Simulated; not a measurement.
Someone meant to run B3LYP/3-21G on C2H6ClGe, charge +1, singlet, at a GFN2-xTB geometry (a state made from the parent by changing its charge).

Input for the program:
Input:
```yaml
crystal:
  periodic: [false, false, false]
  atoms:
    - {symbol: C, position_ang: [-1.61983104, -1.34966881, 0.28759871]}
    - {symbol: Ge, position_ang: [0.03645847, -0.26158387, 0.06499447]}
    - {symbol: C, position_ang: [1.92849915, -0.85963038, 0.26358583]}
    - {symbol: Cl, position_ang: [-0.23977376, 1.71698191, -0.42805460]}
    - {symbol: H, position_ang: [-1.58949642, -1.87893418, 1.24142083]}
    - {symbol: H, position_ang: [-1.67573651, -2.08521378, -0.51753591]}
    - {symbol: H, position_ang: [-2.48749266, -0.68919180, 0.24763680]}
    - {symbol: H, position_ang: [2.59070208, -0.06829497, -0.09135208]}
    - {symbol: H, position_ang: [2.12909161, -1.06527454, 1.31715606]}
    - {symbol: H, position_ang: [2.09040585, -1.77530393, -0.30732777]}
basis:
  gaussian:
    orbitals: 3-21G.json
hamiltonian:
  xc: b3lyyp
total_charge: 1
```
The basis file holds 3-21G in the JSON format of the Basis Set Exchange.

What the program printed (banner, timings and long lists left out):

```
Error: YAML parse error: error: line 18 column 7: hamiltonian.xc: unknown variant `b3lyyp`, expected one of `lda`, `lda-pw`, `pw92`, `pbe`, `pbesol`, `rpbe`, `revpbe`, `blyp`, `pbe0`, `revpbe0`, `b3lyp`, `b3lyp5`, `hse06`, `wpbeh`, `hiss`, `lc_wpbe`, `cam_b3lyp`, `hf`, `r2scan`, `r2scanh`, `r2scan0`, `r2scan50`
  --> <input>:18:7
   |
16 |     orbitals: 3-21G.json
17 | hamiltonian:
18 |   xc: b3lyyp
   |       ^ hamiltonian.xc: unknown variant `b3lyyp`, expected one of `lda`, `lda-pw`, `pw92`, `pbe`, `pbesol`, `rpbe`, `revpbe`, `blyp`, `pbe0`, `revpbe0`, `b3lyp`, `b3lyp5`, `hse06`, `wpbeh`, `hiss`, `lc_wpbe`, `cam_b3lyp`, `hf`, `r2scan`, `r2scanh`, `r2scan0`, `r2scan50`
19 | total_charge: 1
   |
```

Q: Find the mistake and give the fix.

A: The functional is misspelt as b3lyyp. The program stops before any SCF cycle: `Error: YAML parse error: error: line 18 column 7: hamiltonian.xc: unknown variant 'b3lyyp', expected one of 'lda', 'lda-pw', 'pw92', 'pbe', 'pbesol', 'rpbe', 'revpbe', 'blyp', 'pbe0', 'revpbe0', 'b3lyp', 'b3lyp5', 'hse06', 'wpbeh', 'hiss', 'lc_wpbe', 'cam_b3ly`. Mend: type b3lyp.
Input:
```diff
 hamiltonian:
-  xc: b3lyyp
+  xc: b3lyp
 total_charge: 1
```
The mended run converges to -2604.17807 Eh.
